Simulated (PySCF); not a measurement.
Someone meant to run DF-M062X/def2-SVP run with PySCF on I$_{4}$Sn (SMILES [I][Sn]([I])([I])[I]), singlet, geometry from GFN2-xTB (such geometries of metal compounds can be far from the true shape) (core potentials on I, Sn).

PySCF was given this input:
```python
from pyscf import gto, scf, dft

mol = gto.Mole()
mol.atom = '''
    I    -1.651702   -0.644434   -2.090480
    Sn    0.000000   -0.000000   -0.000000
    I     0.584527    2.676556   -0.088889
    I     2.319478   -1.448511   -0.188047
    I    -1.252303   -0.583610    2.367416
'''
mol.basis = 'def2-svp'
mol.ecp = {'I': 'def2-svp', 'Sn': 'def2-svp'}
mol.charge = 0
mol.spin = 0
mol.verbose = 3
mol.build()

mf = dft.RKS(mol)
mf.xc = 'm062x'
mf.max_cycle = 4
mf = mf.density_fit(auxbasis='def2-universal-jkfit')
mf.kernel()
```

It wrote (shortened):

```
SCF not converged.
SCF energy = -1404.88927705331
```

Why isn't this the intended calculation, and what should change?

max_cycle is too small for the SCF. The run doesn't converge: `SCF not converged.`. Mend: leave the default of 50.
```diff
 mf.xc = 'm062x'
-mf.max_cycle = 4
 mf = mf.density_fit(auxbasis='def2-universal-jkfit')
```
The mended run converges to -1404.91722 Eh.
